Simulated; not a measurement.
`C=CC(F)Cl` + `BO` → `BOC(F)Cl` + ethylene at 298.15 K and 1 bar (substitution at a C–C bond).

Isolated molecules relaxed with PBE0-D4/def2-TZVP; ΔE leaves out vibrations. CCSD(T)/CBS adds triple-zeta CCSD(T) − MP2 to the extrapolated MP2 energy (def2 sets, frozen cores). This one scheme is used for every species. Each species was taken in one conformer, which may not be the lowest.

```csv
species,CCSD(T)/CBS energy (Eh),H − E (kJ/mol),S (J/(mol·K))
`C=CC(F)Cl`,-676.10309,184.8,313.2
`BO`,-101.80414,103.5,230.4
`BOC(F)Cl`,-699.41246,141.7,317.8
`C=C`,-78.48111,144.6,218.9
```

H − E and S are ideal-gas, rigid-rotor, harmonic terms from PBE0-D4/def2-TZVP, for one conformer and one mirror image of each species. 1 Eh = 2625.50 kJ/mol, R = 8.31446 J/(mol·K).

By hand: ΔE, ΔH, ΔS and ΔG.

ΔE = (-699.41246) + (-78.48111) − (-676.10309) − (-101.80414) = 0.01366 Eh = 35.9 kJ/mol. Δ(H − E) = 141.7 + 144.6 − 184.8 − 103.5 = -2.0, so ΔH = 33.9 kJ/mol. ΔS = 317.8 + 218.9 − 313.2 − 230.4 = -6.9 J/(mol·K). ΔG = 33.9 − 298.15 × (-6.9)/1000 = 36.0 kJ/mol.

By hand: the equilibrium constant, and the temperature at which ΔG would vanish if ΔH and ΔS stayed fixed.

log₁₀ K = −ΔG/(RT ln 10) = -6.3. ΔH and −TΔS have one sign here, so there is no such temperature.

The number of gas molecules stays the same, so ΔS is small and ΔH decides. A doubt of 5 kJ/mol in ΔE shifts log₁₀ K by 0.9 here. Other conformers and mirror images would add mixing entropy, several J/(mol·K) or more a flexible species. These are equilibria of isolated gas molecules and say nothing of rates. Largest T1 diagnostic: 0.014 (customary marks: 0.02 for closed shells, 0.045 for open ones).

ΔS is within the doubt of such terms, so its sign, and with it that verdict, could turn.

Wall times of runs on species here (5 to 9 atoms): PBE0-D4/def2-TZVP relaxation (4 runs), 2.9 to 54 s each; PBE0-D4/def2-TZVP vibrational analysis (4 runs), 12 s to 2.7 min each. They ran on 2 threads of various AMD EPYC and Arm Neoverse processors (where recorded). Some hosts were shared, and the program was a development build.
